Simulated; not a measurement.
A set of 12 reactions (hydrogenolysis), with CCSD(T)/CBS values in kJ/mol:

```csv
reaction,ΔE
`CCCCC(C)=O` + H₂ → `CC=O` + `CCCC`,-27.4
`CCC(=O)C(C)C` + H₂ → `CC(=O)C(C)C` + CH₄,-63.9
`N#Cc1cccc(C#N)c1` + H₂ → `N#Cc1ccccc1` + `C#N`,-32.6
`CCCC(=O)CC` + H₂ → `CCCC(C)=O` + CH₄,-67.4
`N[SiH2]C(F)F` + H₂ → `FC(F)[SiH3]` + NH₃,31.8
`C[O][SnH2][O]C` + H₂ → `C[O][SnH3]` + CH₃OH,15.8
`CCCC(O)CO` + H₂ → `CCCC(C)O` + H₂O,-104.0
`COC(C)(C)OC` + H₂ → `COC(C)OC` + CH₄,-46.6
`CCCC(O)CO` + H₂ → `CC(O)CO` + `CC`,-63.0
`CCCCC(C)=O` + H₂ → `CC(C)=O` + `CCC`,-56.1
`CCCC(=O)CC` + H₂ → `CCC(C)=O` + `CC`,-62.1
`CCCCC(C)=O` + H₂ → `CCC(C)=O` + `CC`,-57.6
```

Isolated molecules relaxed with PBE0-D4/def2-TZVP; ΔE leaves out vibrations. CCSD(T)/CBS is the MP2 limit (def2-TZVPP, def2-QZVPP) plus CCSD(T) − MP2 in def2-TZVPP, frozen cores. This one scheme is used for every species. Functionals use def2-TZVPP. B3LYP here is the variant with VWN-RPA as its local correlation; programs differ in this. def2 core potentials past Kr. For Sn outer-core shells are correlated without core-valence functions, which leaves a few kJ/mol of doubt a bond. One conformer a species, not always the lowest.

Question: Give the mean, mean absolute and largest difference (level minus CCSD(T)/CBS, kJ/mol) for: PBE-D4, r2SCAN-D4, B3LYP-D4, ωB97X-V, ωB97M-V, B2PLYP, PBE, r2SCAN, HF/def2-TZVPP, MP2/def2-TZVPP, CCSD(T)/def2-TZVPP, SCS-MP2/def2-QZVPP, HF/CBS(def2), MP2/CBS(def2). (An estimate is asked.)

Answer: Computed: 
| level | mean | mean absolute | largest |
| --- | --- | --- | --- |
| PBE-D4 | 0.4 | 4.1 | 15.4 |
| r2SCAN-D4 | 0.3 | 3.9 | 11.9 |
| B3LYP-D4 | -3.0 | 5.6 | -9.5 |
| ωB97X-V | -1.1 | 3.0 | 10.0 |
| ωB97M-V | -1.2 | 2.7 | -9.6 |
| B2PLYP | -7.8 | 8.4 | -14.6 |
| PBE | -6.9 | 9.7 | -16.1 |
| r2SCAN | -2.0 | 5.2 | 10.1 |
| HF/def2-TZVPP | -23.2 | 23.2 | -33.1 |
| MP2/def2-TZVPP | 3.4 | 3.4 | 9.7 |
| CCSD(T)/def2-TZVPP | -1.0 | 1.9 | -7.5 |
| SCS-MP2/def2-QZVPP | -1.0 | 2.0 | -3.6 |
| HF/CBS(def2) | -23.3 | 23.3 | -33.4 |
| MP2/CBS(def2) | 4.3 | 4.8 | 8.4 |

The largest T1 diagnostic in the set is 0.014, for `CC=O` (customary mark 0.02).

CCSD(T)/CBS is a level of theory with its own doubt, and the functionals carry their triple-zeta basis error, so these figures describe this set and don't rank the functionals.

Wall-clock times of runs on species here (2 to 19 atoms): PBE-D4/def2-TZVPP single point (28 runs), 0.1 to 7 s each on 2 to 4 threads, plus one NVIDIA H100 GPU for 11 of the runs; CCSD(T)/def2-QZVPP single point (7 runs), 0.15 s to 4.8 min each on 2 threads; wB97M-V/def2-TZVPP single point (28 runs), 0.15 to 14 s each on 2 to 4 threads, plus one NVIDIA H100 GPU for 11 of the runs; PBE0-D4/def2-TZVP vibrational analysis (20 runs), 0.15 s to 5.2 min each on 2 to 4 threads, plus one NVIDIA H100 GPU for 3 of the runs. They ran on various AMD EPYC, Arm Neoverse and Intel Xeon processors (where recorded). Some hosts and some GPUs were shared, and the program was a development build.
